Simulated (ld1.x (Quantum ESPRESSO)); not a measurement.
## PBE TM dataset for Cs, scalar-relativistic all-electron reference.

ld1.x (Quantum ESPRESSO) 7.5 was run on this input:

```
&input
   title='Cs', zed=55., rel=1, dft='PBE', iswitch=3,
   config='[Xe] 5d0 6s0.75 6p0',
   nld=3, rlderiv=4.55, eminld=-2.0, emaxld=5.0, deld=0.02
 /
 &inputp
   pseudotype=2, tm=.true., lloc=2,
   nlcc=.false.,
   file_pseudopw='Cs.UPF', file_wfcaegen='ae.wfc', file_wfcncgen='nc.wfc', file_beta='beta', file_chi='chi'
 /
3
6S  1  0   0.75   0.00  3.35  3.35  0.0
6P  2  1   0.00   0.00  3.65  3.65  0.0
5D  3  2   0.00   0.00  4.20  4.20  0.0
 &test
   configts(1)='5d0 6s0.75 6p0'
 /
```

Command:

```bash
ld1.x < Cs.in > Cs.out
```

Resulting log (shortened: banner, matrices, multipoles, cross overlaps and the repeated all-electron block are left out):

```
Program LD1 v.7.5
     --------------------------- All-electron run ----------------------------

     Cs
     scalar relativistic calculation

     atomic number is 55.00
     dft =PBE   lsd =0 sic =0 latt =0  beta=0.20 tr2=1.0E-14
     Exchange-correlation= PBE
                           (   1   4   3   4   0   0   0)
     mesh =1251 r(mesh) = 101.25750 a.u. xmin = -7.00 dx = 0.01250
     1 Ry =  13.60569312 eV, c = 137.03599908

     n l     nl                  e(Ry)          e(Ha)          e(eV)
     1 0     1S 1( 2.00)     -2631.3494     -1315.6747    -35801.3321
     2 0     2S 1( 2.00)      -412.8254      -206.4127     -5616.7756
     2 1     2P 1( 6.00)      -370.3200      -185.1600     -5038.4596
     3 0     3S 1( 2.00)       -85.8924       -42.9462     -1168.6258
     3 1     3P 1( 6.00)       -72.2158       -36.1079      -982.5455
     4 0     4S 1( 2.00)       -16.2773        -8.1387      -221.4643
     4 1     4P 1( 6.00)       -11.9055        -5.9528      -161.9828
     3 2     3D 1(10.00)       -52.1476       -26.0738      -709.5044
     5 0     5S 1( 2.00)        -2.0504        -1.0252       -27.8976
     5 1     5P 1( 6.00)        -1.0787        -0.5394       -14.6765
     4 2     4D 1(10.00)        -5.5433        -2.7716       -75.4199
     5 2     5D 1( 0.00)        -0.0922        -0.0461        -1.2540
     6 0     6S 1( 0.75)        -0.2155        -0.1078        -2.9324
     6 1     6P 1( 0.00)        -0.1037        -0.0519        -1.4112

     final scf error:  5.6E-15 reached in  24 iterations

     Etot =  -15573.821583 Ry,   -7786.910791 Ha, -211892.637204 eV

     Ekin =   16409.297424 Ry,    8204.648712 Ha,  223259.865119 eV
     Encl =  -37683.383555 Ry,  -18841.691777 Ha, -512708.552479 eV
     Eh   =    6084.206243 Ry,    3042.103121 Ha,   82779.843035 eV
     Exc  =    -383.941695 Ry,    -191.970848 Ha,   -5223.792879 eV

     normalization and overlap integrals

     s(1S/1S) =  1.000000  <r> =   0.0261  <r2> =    0.0009  r(max) =   0.0169
     s(2S/2S) =  1.000000  <r> =   0.1121  <r2> =    0.0148  r(max) =   0.0947
     s(2P/2P) =  1.000000  <r> =   0.0982  <r2> =    0.0118  r(max) =   0.0765
     s(3S/3S) =  1.000000  <r> =   0.2990  <r2> =    0.1022  r(max) =   0.2739
     s(3P/3P) =  1.000000  <r> =   0.2970  <r2> =    0.1023  r(max) =   0.2672
     s(4S/4S) =  1.000000  <r> =   0.6947  <r2> =    0.5447  r(max) =   0.6409
     s(4P/4P) =  1.000000  <r> =   0.7394  <r2> =    0.6221  r(max) =   0.6738
     s(3D/3D) =  1.000000  <r> =   0.2736  <r2> =    0.0884  r(max) =   0.2215
     s(5S/5S) =  1.000000  <r> =   1.7409  <r2> =    3.4172  r(max) =   1.5375
     s(5P/5P) =  1.000000  <r> =   2.0847  <r2> =    4.9625  r(max) =   1.7863
     s(4D/4D) =  1.000000  <r> =   0.8366  <r2> =    0.8151  r(max) =   0.7172
     s(5D/5D) =  1.000000  <r> =   5.1096  <r2> =   33.0255  r(max) =   3.1746
     s(6S/6S) =  1.000000  <r> =   5.4355  <r2> =   33.5836  r(max) =   4.6189
     s(6P/6P) =  1.000000  <r> =   7.4914  <r2> =   63.7629  r(max) =   6.3134

     ------------------------ End of All-electron run ------------------------

     --------------------- Generating NC pseudopotential ---------------------

      Generating local pot.: lloc=2, matching radius rcloc =   4.2000

      Wfc   6S  rcut= 3.379  Using Troullier-Martins method

      Wfc   6P  rcut= 3.642  Using Troullier-Martins method

     ------------------- End of pseudopotential generation -------------------

     Computing logarithmic derivative in   4.53324
     Computing logarithmic derivative in   4.53324
     Computing the partial wave expansion
     R is outside the sphere for l=    0 j= 0.00
     R is outside the sphere for l=    1 j= 0.00
       no projector for channel:   2

     ---------------------- Testing the pseudopotential ----------------------

     Cs
     scalar relativistic calculation

     atomic number is 55.00   valence charge is  1.00
     dft =PBE   lsd =0 sic =0 latt =0  beta=0.20 tr2=1.0E-14
     mesh =1251 r(mesh) = 101.25750 xmin = -7.00 dx = 0.01250

     n l     nl             e AE (Ry)        e PS (Ry)    De AE-PS (Ry)
     3 2     5D   1( 0.00)       -0.09217       -0.09217        0.00000
     1 0     6S   1( 0.75)       -0.21553       -0.21553       -0.00000
     2 1     6P   1( 0.00)       -0.10372       -0.10372       -0.00000

     eps = 1.6E-16  iter =  4

     Etot =  -15573.821583 Ry,   -7786.910791 Ha, -211892.637204 eV
     Etotps =    -0.222686 Ry,      -0.111343 Ha,      -3.029797 eV

     Ekin =       0.073280 Ry,       0.036640 Ha,       0.997023 eV
     Encl =      -0.386514 Ry,      -0.193257 Ha,      -5.258797 eV
     Ehrt =       0.093233 Ry,       0.046616 Ha,       1.268499 eV
     Ecxc =      -0.111282 Ry,      -0.055641 Ha,      -1.514070 eV
     Epseu=       0.108598 Ry,       0.054299 Ha,       1.477548 eV

     ---------------------- End of pseudopotential test ----------------------
```

Note: ghost state, extra bound levels that the all-electron valence spectrum of the same l lacks: s at -8.0 eV. A true bound ghost makes a file unfit for plane-wave use.

Generation and configuration tests took about 1.4 s on one core of a shared server CPU.

Transferability test of the new file with ld1.x, input:

```
&input
   title='Cs', zed=55., rel=1, dft='PBE', iswitch=2,
   config='[Xe] 5d0 6s0.75 6p0'
 /
 &test
   file_pseudo='Cs.UPF', nconf=6,
   configts(1)='5d0 6s0.75 6p0',
   configts(2)='5d0 6s1 6p0',
   configts(3)='5d0 6s0.5 6p0',
   configts(4)='5d0 6s0 6p1',
   configts(5)='5d0.5 6s0.5 6p0',
   configts(6)='5d1 6s0 6p0'
 /
```

```bash
ld1.x < Cs.test.in > Cs.test.out
```

Pseudopotential blocks of its output, shortened (energy terms left out; the distinct warnings before each block abridged to one line each):

```
     ---------------------- Testing the pseudopotential ----------------------

     n l     nl             e AE (Ry)        e PS (Ry)    De AE-PS (Ry)
     3 2     5D   1( 0.00)       -0.09217       -0.09217        0.00000
     1 0     6S   1( 0.75)       -0.21553       -0.21553       -0.00000
     2 1     6P   1( 0.00)       -0.10372       -0.10372       -0.00000

     eps = 1.0E-15  iter =  4

     Etot =  -15573.821583 Ry,   -7786.910791 Ha, -211892.637204 eV
     Etotps =    -0.222686 Ry,      -0.111343 Ha,      -3.029797 eV

     ---------------------- End of pseudopotential test ----------------------

          ---------------------- Testing the pseudopotential ----------------------

     n l     nl             e AE (Ry)        e PS (Ry)    De AE-PS (Ry)
     3 2     5D   1( 0.00)       -0.02820       -0.02963        0.00142
     1 0     6S   1( 1.00)       -0.15333       -0.15434        0.00101
     2 1     6P   1( 0.00)       -0.05427       -0.05408       -0.00019

     eps = 6.3E-15  iter = 10

     Etot =  -15573.867606 Ry,   -7786.933803 Ha, -211893.263388 eV
     Etotps =    -0.268895 Ry,      -0.134448 Ha,      -3.658508 eV
     dEtot_ae =      -0.046024 Ry
     dEtot_ps =      -0.046209 Ry,   Delta E=       0.000186 Ry

     ---------------------- End of pseudopotential test ----------------------

          ---------------------- Testing the pseudopotential ----------------------

     n l     nl             e AE (Ry)        e PS (Ry)    De AE-PS (Ry)
     3 2     5D   1( 0.00)       -0.16437       -0.15734       -0.00702  !
     1 0     6S   1( 0.50)       -0.28179       -0.27618       -0.00561  !
     2 1     6P   1( 0.00)       -0.15685       -0.15480       -0.00204

     eps = 1.4E-15  iter = 12

     Etot =  -15573.759516 Ry,   -7786.879758 Ha, -211891.792741 eV
     Etotps =    -0.161168 Ry,      -0.080584 Ha,      -2.192804 eV
     dEtot_ae =       0.062067 Ry
     dEtot_ps =       0.061518 Ry,   Delta E=       0.000549 Ry

     ---------------------- End of pseudopotential test ----------------------

          Warning: n=2, l=1 expected 0 nodes, found 1
     ---------------------- Testing the pseudopotential ----------------------

     n l     nl             e AE (Ry)        e PS (Ry)    De AE-PS (Ry)
     3 2     5D   1( 0.00)       -0.08136       -0.03216       -0.04920  !
     1 0     6S   1( 0.00)       -0.19841       -0.13786       -0.06055  !
     2 1     6P   1( 1.00)       -0.09521       -0.07416       -0.02106  !

     eps = 7.8E-16  iter = 51

     Etot =  -15573.766826 Ry,   -7786.883413 Ha, -211891.892202 eV
     Etotps =    -0.186979 Ry,      -0.093490 Ha,      -2.543979 eV
     dEtot_ae =       0.054757 Ry
     dEtot_ps =       0.035707 Ry,   Delta E=       0.019050 Ry

     ---------------------- End of pseudopotential test ----------------------

          ---------------------- Testing the pseudopotential ----------------------

     n l     nl             e AE (Ry)        e PS (Ry)    De AE-PS (Ry)
     3 2     5D   1( 0.50)       -0.03437       -0.03993        0.00556  !
     1 0     6S   1( 0.50)       -0.15736       -0.14662       -0.01074  !
     2 1     6P   1( 0.00)       -0.06101       -0.05093       -0.01008  !

     eps = 3.8E-15  iter = 30

     Etot =  -15573.805662 Ry,   -7786.902831 Ha, -211892.420588 eV
     Etotps =    -0.212304 Ry,      -0.106152 Ha,      -2.888542 eV
     dEtot_ae =       0.015921 Ry
     dEtot_ps =       0.010382 Ry,   Delta E=       0.005539 Ry

     ---------------------- End of pseudopotential test ----------------------

          ---------------------- Testing the pseudopotential ----------------------

     n l     nl             e AE (Ry)        e PS (Ry)    De AE-PS (Ry)
     3 2     5D   1( 1.00)       -0.04236       -0.03685       -0.00551  !
     1 0     6S   1( 0.00)       -0.16297       -0.13113       -0.03183  !
     2 1     6P   1( 0.00)       -0.06929       -0.04685       -0.02244  !

     eps = 8.9E-15  iter = 20

     Etot =  -15573.744747 Ry,   -7786.872374 Ha, -211891.591804 eV
     Etotps =    -0.162202 Ry,      -0.081101 Ha,      -2.206871 eV
     dEtot_ae =       0.076835 Ry
     dEtot_ps =       0.060484 Ry,   Delta E=       0.016352 Ry

     ---------------------- End of pseudopotential test ----------------------
```
